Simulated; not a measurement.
The terbium ion Tb+, configuration [Xe] 4f9 6s1.

All-electron calculation, Dirac Kohn-Sham, PBE, spin-unpolarised, spherical densities, finite nucleus; open shells fill j = l - 1/2 first; Fermi nuclear charge, rms radius 5.06 fm. Program: a radial shooting solver on a logarithmic mesh with Libxc functionals.

Energy parts (hartree):
| part | energy |
|---|---|
| total | -11717.7775 |
| kinetic | 12813.2678 |
| electron-nucleus | -28830.3535 |
| Hartree | 4556.4034 |
| exchange-correlation | -257.0952 |

Orbitals (lengths in bohr, moments of r in powers of bohr; r(90%) holds 90 % of the orbital's charge):
[
 {"orbital": "1s1/2", "occ.": "2", "eigenvalue (hartree)": "-1903.671", "<r^4>": "1.064e-06", "<r^2>": "0.0006317", "<r>": "0.02151", "r(90%)": "0.0389"},
 {"orbital": "2s1/2", "occ.": "2", "eigenvalue (hartree)": "-315.5952", "<r^4>": "0.0001675", "<r^2>": "0.009829", "<r>": "0.09096", "r(90%)": "0.142"},
 {"orbital": "2p1/2", "occ.": "2", "eigenvalue (hartree)": "-299.9423", "<r^4>": "0.0001034", "<r^2>": "0.007124", "<r>": "0.07589", "r(90%)": "0.125"},
 {"orbital": "2p3/2", "occ.": "4", "eigenvalue (hartree)": "-272.5060", "<r^4>": "0.0001370", "<r^2>": "0.008354", "<r>": "0.08284", "r(90%)": "0.134"},
 {"orbital": "3s1/2", "occ.": "2", "eigenvalue (hartree)": "-70.16577", "<r^4>": "0.006467", "<r^2>": "0.06538", "<r>": "0.2389", "r(90%)": "0.351"},
 {"orbital": "3p1/2", "occ.": "2", "eigenvalue (hartree)": "-63.35462", "<r^4>": "0.005860", "<r^2>": "0.06080", "<r>": "0.2286", "r(90%)": "0.344"},
 {"orbital": "3p3/2", "occ.": "4", "eigenvalue (hartree)": "-57.69077", "<r^4>": "0.007233", "<r^2>": "0.06780", "<r>": "0.2418", "r(90%)": "0.362"},
 {"orbital": "3d3/2", "occ.": "4", "eigenvalue (hartree)": "-45.95069", "<r^4>": "0.005196", "<r^2>": "0.05394", "<r>": "0.2141", "r(90%)": "0.334"},
 {"orbital": "3d5/2", "occ.": "6", "eigenvalue (hartree)": "-44.71497", "<r^4>": "0.005546", "<r^2>": "0.05589", "<r>": "0.2182", "r(90%)": "0.339"},
 {"orbital": "4s1/2", "occ.": "2", "eigenvalue (hartree)": "-14.07706", "<r^4>": "0.1598", "<r^2>": "0.3312", "<r>": "0.5415", "r(90%)": "0.778"},
 {"orbital": "4p1/2", "occ.": "2", "eigenvalue (hartree)": "-11.40788", "<r^4>": "0.1815", "<r^2>": "0.3480", "<r>": "0.5528", "r(90%)": "0.805"},
 {"orbital": "4p3/2", "occ.": "4", "eigenvalue (hartree)": "-10.14776", "<r^4>": "0.2243", "<r^2>": "0.3868", "<r>": "0.5830", "r(90%)": "0.848"},
 {"orbital": "4d3/2", "occ.": "4", "eigenvalue (hartree)": "-5.75181", "<r^4>": "0.3217", "<r^2>": "0.4434", "<r>": "0.6178", "r(90%)": "0.929"},
 {"orbital": "4d5/2", "occ.": "6", "eigenvalue (hartree)": "-5.52429", "<r^4>": "0.3448", "<r^2>": "0.4589", "<r>": "0.6286", "r(90%)": "0.946"},
 {"orbital": "5s1/2", "occ.": "2", "eigenvalue (hartree)": "-1.97543", "<r^4>": "5.904", "<r^2>": "1.986", "<r>": "1.328", "r(90%)": "1.92"},
 {"orbital": "5p1/2", "occ.": "2", "eigenvalue (hartree)": "-1.25981", "<r^4>": "10.31", "<r^2>": "2.560", "<r>": "1.500", "r(90%)": "2.21"},
 {"orbital": "5p3/2", "occ.": "4", "eigenvalue (hartree)": "-1.09910", "<r^4>": "13.57", "<r^2>": "2.927", "<r>": "1.603", "r(90%)": "2.36"},
 {"orbital": "4f5/2", "occ.": "6", "eigenvalue (hartree)": "-0.35548", "<r^4>": "4.303", "<r^2>": "1.103", "<r>": "0.8949", "r(90%)": "1.57"},
 {"orbital": "4f7/2", "occ.": "3", "eigenvalue (hartree)": "-0.32672", "<r^4>": "4.984", "<r^2>": "1.164", "<r>": "0.9150", "r(90%)": "1.62"},
 {"orbital": "6s1/2", "occ.": "1", "eigenvalue (hartree)": "-0.32090", "<r^4>": "384.6", "<r^2>": "15.97", "<r>": "3.766", "r(90%)": "5.48"},
 {"orbital": "5d3/2", "occ.": "0", "eigenvalue (hartree)": "-0.26099", "<r^4>": "167.2", "<r^2>": "9.199", "<r>": "2.758", "r(90%)": "4.45"},
 {"orbital": "5d5/2", "occ.": "0", "eigenvalue (hartree)": "-0.25163", "<r^4>": "187.2", "<r^2>": "9.748", "<r>": "2.840", "r(90%)": "4.58"},
 {"orbital": "6p1/2", "occ.": "0", "eigenvalue (hartree)": "-0.20784", "<r^4>": "938.9", "<r^2>": "24.87", "<r>": "4.697", "r(90%)": "6.87"},
 {"orbital": "6p3/2", "occ.": "0", "eigenvalue (hartree)": "-0.19442", "<r^4>": "1141", "<r^2>": "27.53", "<r>": "4.947", "r(90%)": "7.21"}
]

The highest occupied level is 6s1/2 at -8.732 eV. The electron density at the nucleus is 6.867e+05 e/bohr^3. For comparison, the ionisation energy in NIST's Atomic Spectra Database is 11.51 eV (semi-empirical). In exact Kohn-Sham theory the highest level is minus the ionisation energy, but local and semilocal functionals leave it too shallow, through self-interaction and a potential that decays too fast; potentials with the right tail come closer. The density falls to 0.001 e/bohr^3 at r = 4.45 bohr.

Beside tabulated values, note that spin-unpolarised runs miss the spin-polarisation part of the exchange energy of open shells.

Cost: the calculation behind this took 0.27 s (wall time) on one thread (processor not recorded).
